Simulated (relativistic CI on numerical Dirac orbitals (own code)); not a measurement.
## Electric-dipole lines of Db LXXIV

Method of calculation: Dirac-Coulomb-Breit CI, KLI orbitals optimised for each configuration, model QED (radiative potential, 1s self-energy scaled to tabulated hydrogen-like ionisation energies), unscaled Slater integrals (own radial code, finite nucleus).

Configuration list (outside the closed core [Ar] 3d10): 4s2 4p2, 4s2 4p 4d, 4s 4p3, 4s2 4d2, 4s2 4p 4f, 4p4, 4s 4p2 4d, 4s2 4f2, 4s 4p2 4f, 4p2 4d2, 4s2 4d 4f, 4s 4p 4d2, 4p3 4d, 4p2 4f2, 4s 4p 4d 4f, 4p3 4f. Levels of other configurations are missing.

| λ vac (Å) | Lower | Upper | A (s⁻¹) | log gf | S velocity/length |
| --- | --- | --- | --- | --- | --- |
| 12.936 | 4s2 4p 4d 3F°_3 [9] | 4s2 4p 4f 3G_4 [84] | 7.58e+12 | 0.23 | 1.04 |
| 12.943 | 4s2 4p 4d 3F°_2 [6] | 4s2 4d2 3F_2 [55] | 1.91e+13 | 0.38 | 1.01 |
| 13.050 | 4s 4p2 4d 3D_1 [10] | 4s 4p 4d2 3D°_1 [92] | 3.04e+13 | 0.37 | 0.98 |
| 13.055 | 4s 4p2 4d 3D_3 [12] | 4s 4p2 4f 5D°_4 [126] | 1.02e+13 | 0.37 | 1.00 |
| 13.076 | 4s 4p2 4d 3D_2 [11] | 4s 4p 4d2 3D°_2 [93] | 3.37e+13 | 0.64 | 0.97 |
| 13.078 | 4s2 4p 4f 3D_3 [18] | 4s2 4d 4f 3P°_2 [170] | 2.42e+13 | 0.49 | 0.97 |
| 13.091 | 4s2 4p2 3P_0 [1] | 4s2 4p 4d 3D°_1 [7] | 3.08e+13 | 0.38 | 1.02 |
| 13.120 | 4s2 4p2 3P_1 [2] | 4s2 4p 4d 3P°_1 [33] | 2.05e+13 | 0.20 | 1.02 |
| 13.124 | 4s2 4p 4d 3P°_2 [8] | 4s2 4d2 3P_1 [79] | 2.25e+13 | 0.24 | 1.00 |
| 13.143 | 4s 4p3 1P°_1 [5] | 4s 4p2 4d 3F_2 [52] | 1.67e+13 | 0.34 | 1.02 |
| 13.159 | 4s 4p3 3P°_2 [4] | 4s 4p2 4d 3G_3 [50] | 8.67e+12 | 0.20 | 1.02 |
| 13.163 | 4s2 4p2 3P_1 [2] | 4s2 4p 4d 3D°_2 [30] | 1.09e+13 | 0.15 | 1.02 |
| 13.171 | 4s2 4p 4f 3D_3 [18] | 4s2 4d 4f 3F°_3 [168] | 1.76e+13 | 0.51 | 1.00 |
| 13.172 | 4s2 4p 4f 3G_4 [19] | 4s2 4d 4f 3H°_5 [169] | 2.07e+13 | 0.77 | 1.05 |
| 13.177 | 4s 4p3 1P°_1 [5] | 4s 4p2 4d 3D_1 [51] | 2.92e+13 | 0.36 | 1.02 |
| 13.178 | 4s 4p3 3P°_2 [4] | 4s 4p2 4d 3D_2 [48] | 2.33e+13 | 0.48 | 1.02 |
| 13.231 | 4s2 4p 4d 3P°_2 [8] | 4s2 4d2 3P_2 [78] | 1.16e+13 | 0.18 | 1.01 |
| 13.234 | 4s2 4p2 1D_2 [3] | 4s2 4p 4d 3F°_3 [31] | 1.76e+13 | 0.51 | 1.02 |
| 13.239 | 4s 4p3 3P°_2 [4] | 4s 4p2 4d 1F_3 [46] | 1.19e+13 | 0.34 | 1.02 |
| 13.257 | 4s2 4p2 1D_2 [3] | 4s2 4p 4d 3D°_2 [30] | 1.69e+13 | 0.35 | 1.02 |
| 13.263 | 4s2 4p 4f 3G_4 [19] | 4s2 4d 4f 3G°_4 [166] | 1.38e+13 | 0.51 | 1.00 |
| 13.275 | 4s2 4p 4f 3G_3 [16] | 4s2 4d 4f 3H°_4 [153] | 2.29e+13 | 0.74 | 1.04 |
| 13.283 | 4s 4p3 3D°_3 [21] | 4s 4p2 4d 3F_4 [191] | 1.38e+13 | 0.52 | 1.02 |
| 13.334 | 4s 4p2 4d 3D_2 [13] | 4s 4p 4d2 3G°_3 [120] | 1.31e+13 | 0.39 | 0.99 |
| 13.339 | 4s2 4p 4f 3F_2 [17] | 4s2 4d 4f 3F°_2 [154] | 1.89e+13 | 0.40 | 0.99 |
| 13.366 | 4s2 4p 4d 3F°_3 [9] | 4s2 4d2 1G_4 [77] | 1.42e+13 | 0.54 | 1.02 |
| 13.420 | 4s2 4p 4d 3D°_1 [7] | 4s2 4d2 3F_2 [55] | 2.48e+13 | 0.52 | 1.02 |
| 14.329 | 4s2 4p2 3P_1 [2] | 4s 4p3 3P°_1 [23] | 1.06e+13 | -0.01 | 1.01 |
| 14.331 | 4s2 4p 4d 3F°_3 [9] | 4s 4p2 4d 1F_3 [70] | 9.80e+12 | 0.32 | 1.01 |
| 14.342 | 4s2 4p 4d 3F°_2 [6] | 4s 4p2 4d 3G_3 [50] | 1.03e+13 | 0.35 | 1.02 |
| 14.348 | 4s2 4p 4f 3G_4 [19] | 4s 4p2 4f 3F°_3 [152] | 1.49e+13 | 0.51 | 0.95 |
| 14.367 | 4s2 4p2 1D_2 [3] | 4s 4p3 3S°_1 [25] | 1.42e+13 | 0.12 | 1.00 |
| 14.418 | 4s 4p2 4d 3D_2 [11] | 4p3 4d 3F°_3 [75] | 1.04e+13 | 0.35 | 1.02 |
| 14.436 | 4s2 4p2 1D_2 [3] | 4s 4p3 1D°_2 [24] | 1.49e+13 | 0.37 | 1.00 |
| 14.437 | 4s2 4p 4d 3F°_2 [6] | 4s 4p2 4d 1F_3 [46] | 6.82e+12 | 0.17 | 1.02 |
| 14.448 | 4s2 4p 4f 3D_3 [18] | 4s 4p2 4f 3F°_4 [149] | 1.20e+13 | 0.53 | 1.04 |
| 14.497 | 4s2 4p 4f 3G_4 [19] | 4s 4p2 4f 3G°_5 [147] | 9.89e+12 | 0.54 | 1.04 |
| 14.497 | 4s2 4p 4d 3D°_1 [7] | 4s 4p2 4d 3F_2 [52] | 1.63e+13 | 0.41 | 1.02 |
| 14.524 | 4s2 4p 4d 3F°_2 [6] | 4s 4p2 4d 3F_2 [45] | 8.81e+12 | 0.14 | 1.00 |
| 14.608 | 4s2 4p 4d 3F°_3 [9] | 4s 4p2 4d 3F_4 [65] | 7.58e+12 | 0.34 | 1.02 |
| 14.626 | 4s2 4p 4d 3P°_2 [8] | 4s 4p2 4d 3D_3 [64] | 1.36e+13 | 0.49 | 1.02 |
| 29.668 | 4s2 4p2 3P_2 [14] | 4s2 4p 4d 3D°_3 [38] | 3.11e+12 | 0.46 | 1.01 |
| 30.380 | 4s2 4p2 3P_1 [2] | 4s2 4p 4d 3P°_2 [8] | 1.60e+12 | 0.05 | 1.01 |
| 30.555 | 4s 4p3 3P°_2 [4] | 4s 4p2 4d 3D_3 [12] | 1.38e+12 | 0.13 | 1.01 |
| 30.726 | 4s2 4p2 1D_2 [3] | 4s2 4p 4d 3F°_3 [9] | 1.46e+12 | 0.16 | 1.01 |

Terms are leading LS components. Brackets give the number of a level in order of energy, since labels repeat. The list gives strong lines, with weight on those to low levels, among the lowest 200 of 878 levels, so that lines to higher ones, which can be the strongest, are missing. Levels whose partners in the same complex of configurations lie outside the list can be far off, and so can their lines. Rates are taken at the computed energies, electric ones in the length gauge. A velocity-to-length ratio far from 1 marks an uncertain rate.

At this charge energies of transitions that change n are usually good to better than 1 %, and those within a shell (Δn = 0) to a few per cent.

Q: From the table, what is the radiative lifetime of 4s2 4d2 3F_2?

A: The listed rates from this level add up to about 4.39e+13 s⁻¹, 100 % of its decay; with all channels τ = 2.27e-14 s.

LS names give the leading component of a level, which can be under half, so a name can repeat, a term be missing and a line seem to break the LS rules.

The calculation behind this took 1.4 s of wall time on one thread (processor not recorded).
